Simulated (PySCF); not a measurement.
**Spinor energies of No⁷⁰⁺ (nobelium, charge +70)**

Start: [Ar] 3d10 4s2 4p2; 4p1/2 filled at m_j = -1/2, +1/2. Calculated with PySCF 2.14 in an even-tempered Gaussian basis (15 s from 14 bohr⁻², ratio 2.8; 14 p from 19 bohr⁻², ratio 2.8; 8 d from 33 bohr⁻², ratio 2.8; 4 f from 75 bohr⁻², ratio 3): generalised Hartree-Fock with the X2C-1e Hamiltonian and a Gaussian nucleus; one run each with spin-orbit coupling (SO) switched off, then screened by Boettger's factors.

| spinor shell | electrons | ε, spin-free (eV) | ε, screened SO (eV) | weight of nominal j (screened SO) | rms radius, screened SO (bohr) |
| --- | --- | --- | --- | --- | --- |
| 1s1/2 | 2 | -155004.6 | -154831.2 | 1.000 | 0.0129 |
| 2s1/2 | 2 | -34134.8 | -34073.6 | 1.000 | 0.0524 |
| 2p1/2 | 2 | -28230.0 | -33132.6 | 1.000 | 0.0434 |
| 2p3/2 | 4 | -28230.0 | -26625.7 | 1.000 | 0.0543 |
| 3s1/2 | 2 | -12191.3 | -12166.2 | 1.000 | 0.133 |
| 3p1/2 | 2 | -10548.7 | -11755.8 | 1.000 | 0.125 |
| 3p3/2 | 4 | -10548.7 | -10129.8 | 1.000 | 0.145 |
| 3d3/2 | 4 | -9355.1 | -9529.8 | 1.000 | 0.124 |
| 3d5/2 | 6 | -9355.1 | -9216.5 | 1.000 | 0.129 |
| 4s1/2 | 2 | -5898.7 | -5890.5 | 1.000 | 0.277 |
| 4p1/2 | 2 | -5341.5 | -5738.2 | 1.000 | 0.265 |

| quantity | spin-free | screened SO |
| --- | --- | --- |
| E (hartree) | -31985.02366 | -32184.17407 |
| M_J | 0 | 0 |
| ⟨J²⟩ | 2.000 | 0.000 |
| ⟨L²⟩ | 2.000 | 1.504 |
| ⟨S²⟩ | 2.000 | 1.504 |

Breit and QED terms are absent; they matter most for the inner s and p1/2 levels.

Densities and radii are taken from the X2C orbitals without a picture-change correction, which distorts them close to the nucleus.

Without spin-orbit coupling the j labels of p, d and f shells carry no meaning; the spin-free column gives the mean over the occupied spinors of each nl shell.

Of two timed runs behind this, the shorter took 8.9 s of wall time and the longer 16 s, on one thread of Arm Neoverse V1. The hosts were shared, so the times are rough. Work shared with other runs, such as the integrals, isn't counted.
